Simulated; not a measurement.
The numbers below are computed, except where a source is named.
Ionisation ladder of hassium, from Hs9+ to Hs11+. Each ion is in the ground configuration listed by NIST, and IE = E(next ion) - E(this ion). Code: a radial shooting solver on a logarithmic mesh with Libxc functionals. Model: scalar-relativistic Kohn-Sham, BLYP, spin-polarised, spherical densities, finite nucleus; open shells are filled with parallel spins first (spin-orbit coupling, left out, can overturn this in heavy ions); Fermi nuclear charge, rms radius 5.97 fm (estimated from 0.836 A^(1/3) + 0.57 fm).

species,configuration,E (hartree),"IE, Delta-SCF (eV)",-e(HOMO) (eV),HOMO,"IE, NIST (eV)",kind,error (eV)
Hs9+,[Rn] 5f13,-42507.0362,183.88,167.76,6p down,174,theory,+10.0
Hs10+,[Rn] 5f12,-42500.2786,208.95,188.10,6p down,206,theory,+2.8
Hs11+,[Rn] 5f11,-42492.5999,234.74,209.00,6p down,227,theory,+7.7

Reference values: NIST Atomic Spectra Database (exp. = measured, semi-emp. = semi-empirical, theory = theoretical value adopted there). The ionisation energy per charge of the ion left behind rises most, in proportion, at Hs10+ ([Rn] 5f12), from 18.388 to 18.995 eV. Open shells are spherical and high-spin; term and fine-structure splittings are not resolved. Spin-orbit splitting is averaged out at the scalar-relativistic level.

Cost: 4 timed runs behind this took 0.37 to 4 s of wall time each, on one thread (processor not recorded).
